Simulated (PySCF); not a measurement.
CH₄AlClO₂ (SMILES C[O][Al]([OH])[Cl]), singlet, geometry from GFN2-xTB (such geometries of metal compounds can be far from the true shape), atoms displaced at random by about 0.08 Å a coordinate.

PySCF was given this input:
```python
from pyscf import gto, scf, dft

mol = gto.Mole()
mol.atom = '''
    Al    0.192026    0.460774    0.279731
    Cl   -0.261124   -0.902655    1.821717
    O     0.849498    1.925548    0.385401
    H     1.298248    2.682628    0.751772
    O     0.059636   -0.156607   -1.294612
    C    -0.403039   -0.458233   -2.608485
    H     0.347316   -1.414995   -2.941724
    H    -1.319273   -0.575423   -2.881705
    H     0.022027    0.286920   -3.372638
'''
mol.basis = '6-31g'
mol.charge = 0
mol.spin = 0
mol.verbose = 4
mol.build()

mf = dft.RKS(mol)
mf.xc = 'b3lyp'
mf.kernel()
g = mf.nuc_grad_method()
grad = g.kernel()
```

Problem. What does this run give for the nuclear repulsion energy, HOMO energy, dipole moment, total energy, Mulliken (on the basis functions themselves) charges in atom order, HOMO-LUMO gap?

Solution. 
* **nuclear repulsion energy**: 268.4130 Eh
* **HOMO energy**: -7.13 eV
* **dipole moment**: 2.65 D
* **total energy**: -893.606541 Ha
* **Mulliken (on the basis functions themselves) charges in atom order**: Al1 1.33, Cl2 -0.34, O3 -0.91, H4 0.42, O5 -0.81, C6 -0.07, H7 0.11, H8 0.15, H9 0.13
* **HOMO-LUMO gap**: 6.00 eV

Problem. Roughly what does it cost on one core?

Solution. about 11 core-seconds (a rough figure).
